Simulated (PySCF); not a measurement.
Work out the structure from these simulated measurements.

Formula: C8H9OP.

* Rotational structure: rotational constants A, B, C: 1.539, 1.020, 0.618 GHz [GFN2-xTB]
* 1H NMR: chemical shifts (computed TMS as zero) by class: 10.24 (1 H), 7.97 (1 H), 7.93 (1 H), 2.97 (3 H), 2.73 (3 H) ppm [GIAO PBE0/pcSseg-1]
* 13C NMR: chemical shifts (computed TMS as zero) by class: 197.6 (1 C), 186.0 (1 C), 175.1 (1 C), 145.5 (1 C), 144.1 (1 C), 142.9 (1 C), 28.7 (1 C), 26.1 (1 C) ppm [GIAO PBE0/pcSseg-1]
* Dipole: 4.99 D [PBE0/pcSseg-1]
* NMR, other nuclei: isotropic shieldings of nuclei other than C and H, by class: -324 (1 O), 74 (1 P) ppm [GIAO PBE0/pcSseg-1]

The electronic properties come from PySCF, for the isolated species, density fitting. Levels stand in brackets. One conformer (not necessarily the lowest) at the GFN2-xTB geometry, without solvent, vibrations or thermal averaging. NMR values are class means; diastereotopic atoms form classes of their own.

Q: Propose a structure and show how it fits.

A: Numbering: `[CH3:1][c:2]1[cH:3][c:4]([CH3:5])[p:6][c:7]([CH:8]=[O:9])[cH:10]1`. 8 carbons fall into 8 classes; from least to most shielded: aldehyde carbon [C8] (197.6 ppm), substituted aromatic carbon [C4] (186.0 ppm), substituted aromatic carbon [C7] (175.1 ppm), substituted aromatic carbon [C2] (145.5 ppm), aromatic CH carbon [C3] (144.1 ppm), aromatic CH carbon [C10] (142.9 ppm), benzylic-type carbon [C5] (28.7 ppm), benzylic-type carbon [C1] (26.1 ppm). Hydrogen classes from least to most shielded: 1 H on an aldehyde carbon, C8 (10.24 ppm), 1 H on an aromatic CH carbon, C3 (7.97 ppm), 1 H on an aromatic CH carbon, C10 (7.93 ppm), 3 H on a benzylic-type carbon, C5 (2.97 ppm), 3 H on a benzylic-type carbon, C1 (2.73 ppm, a mean of values up to 0.6 ppm apart in this geometry). The other shieldings belong to: -324 ppm, aldehyde oxygen [O9]; 74 ppm, phosphorus bonded to 2 C [P6]. By its constants the optimised geometry is an asymmetric top. Structure: `Cc1cc(C)pc(C=O)c1`. Computed isomers that give other values at the same levels: `CC(=O)c1ccpcc1C` (13C chemical shifts (computed TMS as zero) by class: 208.3 (1 C), 167.5 (1 C), 161.8 (1 C), 149.7 (1 C), 141.6 (1 C), 138.8 (1 C), 32.5 (1 C), 29.5 (1 C) ppm); `O=[P@@H]1C[C@@H]1c1ccccc1` (13C chemical shifts (computed TMS as zero) by class: 142.2 (1 C), 134.0 (2 C), 133.0 (2 C), 131.8 (1 C), 28.6 (1 C), 18.6 (1 C) ppm); `C#Cc1pc(C)oc1CC` (13C chemical shifts (computed TMS as zero) by class: 203.0 (1 C), 178.3 (1 C), 123.0 (1 C), 94.5 (1 C), 81.7 (1 C), 27.8 (1 C), 21.3 (1 C), 16.2 (1 C) ppm). The assignments are read from this structure; whether some other isomer fits the data as well wasn't checked.

Shape of the structure used: `[CH3:1][c:2]1[cH:3][c:4]([CH3:5])[p:6][c:7]([CH:8]=[O:9])[cH:10]1`: P6–C7–C8–O9 0°.

Run times: 4 timed runs behind this (PBE0/pcSseg-1 NMR shielding; inputs of 19 atoms) needed 34 s to 2.2 min of wall time each, on one thread of various Arm Neoverse and Intel Xeon processors (where recorded). Some hosts were shared, so the times are rough.
